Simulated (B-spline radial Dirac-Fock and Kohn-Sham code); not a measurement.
## Kohn-Sham estimates against Dirac-Fock for the levels of Cf³⁺

System: californium as Cf³⁺, 1s2 2s2 2p6 3s2 3p6 3d10 4s2 4p6 4d10 4f14 5s2 5p6 5d10 5f9 6s2 6p6.

The density-functional columns are spherical, spin-unpolarised Dirac-Kohn-Sham results without Breit or QED terms: −ε is minus the orbital energy of the initial state and ΔSCF the difference of two total energies. The reference in the last column comes from Dirac-Fock energy differences between relaxed states, corrected for Breit and QED terms. All numbers are from a radial B-spline solver, in eV; a selection of levels is shown. The Kohn-Sham columns are given as differences from the reference. For the 1s level of heavy atoms much of the gap between ΔSCF and the reference is the Breit and QED part, -921.6 eV here; for other levels the error of the functional can be larger.

```tsv
level	LDA −ε − DF	LDA ΔSCF − DF	PBE −ε − DF	PBE ΔSCF − DF	Dirac-Fock
K	+68.0	+925.8	+164.7	+1026.1	134971.8
L1	-184.4	-17.8	-168.0	-1.8	26056.3
L2	-98.0	+123.1	-89.5	+131.5	25144.5
L3	-156.2	+7.4	-153.1	+10.2	19942.4
M1	-123.2	-73.1	-118.9	-68.9	6805.4
M2	-95.3	-40.4	-93.4	-38.6	6391.3
M3	-99.0	-53.4	-98.4	-53.0	5163.1
M4	-73.3	-17.8	-73.6	-18.1	4523.0
M5	-77.0	-24.5	-77.4	-24.9	4286.2
N1	-73.9	-52.0	-71.9	-50.0	1857.9
N2	-62.2	-40.0	-61.3	-39.1	1666.9
N3	-60.6	-40.9	-59.8	-40.2	1333.8
N4	-45.0	-25.0	-44.9	-25.0	1032.9
N5	-44.7	-25.4	-44.7	-25.4	973.1
N6	-23.0	-2.4	-23.5	-3.0	575.1
N7	-23.4	-3.2	-23.9	-3.7	559.3
O1	-29.0	-17.6	-29.3	-17.9	458.4
O2	-23.0	-11.8	-23.5	-12.4	379.0
O3	-24.6	-14.4	-24.6	-14.4	295.8
O4	-14.0	-4.3	-14.1	-4.5	177.2
O5	-14.0	-4.5	-14.1	-4.7	164.6
O6,7	-4.6	+3.3	-4.9	+3.0	37.42
P1	-9.4	-2.0	-9.8	-2.4	93.90
P2	-5.4	+1.6	-5.8	+1.1	67.77
P3	-4.8	+1.5	-5.1	+1.2	53.18
```

Values without a named source are computed, but for edge energies of neutral atoms, which are taken from tables.
